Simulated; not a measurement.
`C[SiH](F)[SiH2]O` + NH₃ → `C[SiH](N)[SiH2]O` + H–F  (ligand exchange at the Si–F bond)

Isolated molecules relaxed with PBE0-D4/def2-TZVP; ΔE leaves out vibrations. CCSD(T)/CBS adds triple-zeta CCSD(T) − MP2 to the extrapolated MP2 energy (def2 sets, frozen cores). This one scheme is used for every species. DFT in def2-TZVPP. One conformer a species, not always the lowest.

`C[SiH](F)[SiH2]O`:

```xyz
12

C    -1.062    1.577    0.041
Si   -0.810   -0.198    0.537
F    -0.407   -0.234    2.102
Si    0.936   -1.246   -0.644
O     2.381   -0.481   -0.379
H    -1.817    2.054    0.670
H    -0.133    2.146    0.121
H    -1.401    1.628   -0.998
H    -2.087   -0.955    0.402
H     1.008   -2.689   -0.271
H     0.697   -1.153   -2.108
H     2.696   -0.447    0.525
```

NH₃:

Z-matrix (Å, degrees):
```
N
H 1 1.013
H 1 1.013 2 107.1
H 1 1.013 2 107.1 3 -114.5
```

`C[SiH](N)[SiH2]O`:

Cartesian coordinates in Å:
```
C 1.477 0.373 1.194
Si 0.068 0.774 0.032
N 0.589 0.323 -1.574
Si -1.761 -0.676 0.309
O -1.349 -1.973 -0.639
H 1.199 0.605 2.224
H 1.736 -0.687 1.143
H 2.368 0.958 0.950
H -0.274 2.224 0.177
H 0.008 0.591 -2.356
H 1.558 0.478 -1.814
H -3.056 -0.087 -0.141
H -1.959 -1.138 1.711
H -0.603 -1.767 -1.215
```

H–F:

Z-matrix (Å, degrees):
```
F
H 1 0.920
```

Task: Is it downhill or uphill in electronic energy at CCSD(T)/CBS, and by how much? (Best estimate.)

Result: The calculation gave: Uphill: ΔE = +84.3 kJ/mol.

Task: What do these levels give: revPBE, BHLYP, LC-ωPBE, RPA@PBE/def2-TZVPP, HF/def2-TZVPP, MP2/CBS(def2)? (An estimate is asked.)

Result: Computed: revPBE 90.8, BHLYP 99.2, LC-ωPBE 87.5, RPA@PBE/def2-TZVPP 86.4, HF/def2-TZVPP 107.8, MP2/CBS(def2) 81.2 kJ/mol.

Largest T1 diagnostic among the species: 0.012.

In def2-TZVPP, CCSD(T) changes the Hartree–Fock value by −23.9 kJ/mol (the triples alone add −3.5 kJ/mol) and MP2 changes it by −27.0 kJ/mol. The D4 term adds −9.3 kJ/mol with B3LYP and −5.0 kJ/mol with PBE0; it sums over pairs of atoms, weighted by their polarisabilities, and B3LYP, whose exchange is more repulsive, gets the larger term.

B3LYP here is the variant with VWN-RPA as its local correlation; programs differ in this.

Wall times of runs on species here (2 to 14 atoms): LC-wPBE/def2-TZVPP single point (2 runs), 0.75 to 2.9 s each; PBE0-D4/def2-TZVPP single point (4 runs), 0.15 to 9.1 s each; PBE0-D4/def2-TZVP relaxation (4 runs), 0.76 to 82 s each; PBE0-D4/def2-TZVP vibrational analysis (4 runs), 1.2 s to 11 min each; CCSD(T)/def2-TZVPP single point (4 runs), 0.25 s to 7.3 min each. They ran on 2 to 4 threads of AMD EPYC 7R13 or Intel Xeon Platinum 8488C (where recorded). Some hosts were shared, and the program was a development build.
